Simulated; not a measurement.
The numbers below are computed, except where a source is named.
Pa3.75+, configuration [Hg] 5f(up 1, down 1) 6p(up 2.75, down 2.5) (fractional occupations, a model configuration).

Code: a radial shooting solver on a logarithmic mesh with Libxc functionals. Model: scalar-relativistic Kohn-Sham, PBE, spin-polarised, spherical densities, point nucleus.

Energy parts (eV):
part                       energy
total                  -740237.94
kinetic                 867791.07
electron-nucleus      -1868702.65
Hartree                 273238.05
exchange-correlation    -12564.41

Orbitals (lengths in bohr, moments of r in powers of bohr; r(90%) holds 90 % of the orbital's charge):
orbital,occ.,eigenvalue (eV),r(90%),<r^2>,<r^4>
1s up,1,-113087.4,0.0256,0.0002694,2.068e-07
1s down,1,-113087.4,0.0256,0.0002694,2.068e-07
2s up,1,-21081.95,0.0909,0.004033,0.00002849
2s down,1,-21081.94,0.0909,0.004033,0.00002849
2p up,3,-17573.14,0.0885,0.003591,0.00002574
2p down,3,-17573.13,0.0885,0.003591,0.00002574
3s up,1,-5326.181,0.221,0.02584,0.001007
3s down,1,-5326.175,0.221,0.02584,0.001007
3p up,3,-4349.906,0.231,0.02763,0.001194
3p down,3,-4349.899,0.231,0.02763,0.001194
3d up,5,-3491.608,0.217,0.02299,0.0009210
3d down,5,-3491.601,0.217,0.02299,0.0009210
4s up,1,-1371.043,0.466,0.1197,0.02050
4s down,1,-1371.033,0.466,0.1197,0.02050
4p up,3,-1052.167,0.506,0.1395,0.02840
4p down,3,-1052.156,0.506,0.1395,0.02840
4d up,5,-727.2647,0.539,0.1526,0.03591
4d down,5,-727.2528,0.539,0.1526,0.03591
4f up,7,-381.1010,0.562,0.1538,0.04251
4f down,7,-381.0886,0.562,0.1538,0.04251
5s up,1,-326.7512,0.962,0.5193,0.3783
5s down,1,-326.7253,0.962,0.5193,0.3783
5p up,3,-228.9942,1.09,0.6615,0.6256
5p down,3,-228.9702,1.09,0.6614,0.6254
5d up,5,-125.1438,1.32,0.9318,1.315
5d down,5,-125.1058,1.32,0.9311,1.312
6s up,1,-77.1569,2.11,2.473,8.637
6s down,1,-76.9797,2.11,2.471,8.629
6p up,2.75,-52.9878,2.55,3.579,18.38
6p down,2.5,-52.7879,2.55,3.582,18.43
5f up,1,-33.4561,2.27,2.453,11.41
5f down,1,-33.3294,2.26,2.449,11.39

The highest occupied level is 5f down at -33.329 eV. Spin moment in Bohr magnetons: 0.25.

Run time: the calculation behind this took 0.3 s of wall time on one thread (processor not recorded).
